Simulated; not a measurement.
Species: Hs IX. Configuration: [Hg] 5f14 6p5 6d1 (not the ground configuration).

Method: scalar-relativistic Kohn-Sham, PBE, spin-polarised, spherical densities, finite nucleus; open shells are filled with parallel spins first (spin-orbit coupling, left out, can overturn this in heavy ions); Fermi nuclear charge, rms radius 5.97 fm (estimated from 0.836 A^(1/3) + 0.57 fm); computed with a radial shooting solver on a logarithmic mesh with Libxc functionals.

Energy parts (hartree):
part                        energy
total                  -42509.4972
kinetic                 54598.9935
electron-nucleus      -111399.0652
Hartree                 14923.1506
exchange-correlation     -632.5762

Orbitals (lengths in bohr, moments of r in powers of bohr; r(90%) holds 90 % of the orbital's charge):
1s up: occ. 1; eigenvalue (hartree) -6403.050; r(90%) 0.0199
1s down: occ. 1; eigenvalue (hartree) -6403.047; r(90%) 0.0199
2s up: occ. 1; eigenvalue (hartree) -1283.567; r(90%) 0.0696
2s down: occ. 1; eigenvalue (hartree) -1283.563; r(90%) 0.0696
2p up: occ. 3; eigenvalue (hartree) -989.9794; r(90%) 0.0717
2p down: occ. 3; eigenvalue (hartree) -989.9755; r(90%) 0.0717
3s up: occ. 1; eigenvalue (hartree) -343.2251; r(90%) 0.169
3s down: occ. 1; eigenvalue (hartree) -343.2229; r(90%) 0.169
3p up: occ. 3; eigenvalue (hartree) -264.4294; r(90%) 0.185
3p down: occ. 3; eigenvalue (hartree) -264.4272; r(90%) 0.185
3d up: occ. 5; eigenvalue (hartree) -212.7427; r(90%) 0.175
3d down: occ. 5; eigenvalue (hartree) -212.7399; r(90%) 0.175
4s up: occ. 1; eigenvalue (hartree) -98.67066; r(90%) 0.350
4s down: occ. 1; eigenvalue (hartree) -98.66669; r(90%) 0.350
4p up: occ. 3; eigenvalue (hartree) -73.12740; r(90%) 0.392
4p down: occ. 3; eigenvalue (hartree) -73.12351; r(90%) 0.392
4d up: occ. 5; eigenvalue (hartree) -53.43580; r(90%) 0.413
4d down: occ. 5; eigenvalue (hartree) -53.43148; r(90%) 0.413
4f up: occ. 7; eigenvalue (hartree) -34.59217; r(90%) 0.408
4f down: occ. 7; eigenvalue (hartree) -34.58808; r(90%) 0.408
5s up: occ. 1; eigenvalue (hartree) -27.45003; r(90%) 0.685
5s down: occ. 1; eigenvalue (hartree) -27.44119; r(90%) 0.685
5p up: occ. 3; eigenvalue (hartree) -19.05028; r(90%) 0.793
5p down: occ. 3; eigenvalue (hartree) -19.04258; r(90%) 0.793
5d up: occ. 5; eigenvalue (hartree) -12.01853; r(90%) 0.918
5d down: occ. 5; eigenvalue (hartree) -12.00893; r(90%) 0.917
6s up: occ. 1; eigenvalue (hartree) -7.77904; r(90%) 1.42
6s down: occ. 1; eigenvalue (hartree) -7.73157; r(90%) 1.41
5f up: occ. 7; eigenvalue (hartree) -5.55019; r(90%) 1.19
6p up: occ. 3; eigenvalue (hartree) -5.54765; r(90%) 1.72
5f down: occ. 7; eigenvalue (hartree) -5.52812; r(90%) 1.19
6p down: occ. 2; eigenvalue (hartree) -5.48060; r(90%) 1.72
6d up: occ. 1; eigenvalue (hartree) -3.66772; r(90%) 2.19
6d down: occ. 0; eigenvalue (hartree) -3.59730; r(90%) 2.20

The highest occupied level is 6d up at -99.804 eV. Spin moment in Bohr magnetons: 2. The electron density at the nucleus is 2.821e+07 e/bohr^3 (large components only). The spin density at the nucleus is -103.5 e/bohr^3 (1s -8.9, 2s 0.0, 3s 5.0, 4s 3.4, 5s 5.2, 6s -108.1).

Time and hardware: the calculation behind this needed 0.46 s of wall time on one thread (processor not recorded).
